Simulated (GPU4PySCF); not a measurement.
Cr(Bz)2 (C12H12Cr), SMILES [Cr].c1ccccc1.c1ccccc1 (of its parts, which are bonded in the computed structure), neutral, multiplicity 1.

Coordinates come from a r2SCAN-D4/def2-TZVP optimisation. The multiplicity is an assumed one; other spin states were not compared. The isomer is the one that the SMILES or the coordinates give; other isomers of the formula were not compared.

Calculation: GPU4PySCF with CAM-B3LYP/def2-TZVPD.

The molecule is in vacuum.

| Item | Value |
|---|---|
| total energy | -1508.91240 hartree |
| point group | D6h |
| highest occupied level | -6.05 eV |
| lowest empty level | 0.77 eV |
| orbital gap | 6.82 eV |
| dipole moment | 0.00 D |
| quadrupole, principal values (traceless, Buckingham form, about the centre of nuclear charge) | -16.28, 8.14, 8.14 D·Å |
| mean static polarisability | 152.4 bohr³ (22.58 Å³) |
| polarisability, principal values | 141.2, 141.3, 174.6 bohr³ |
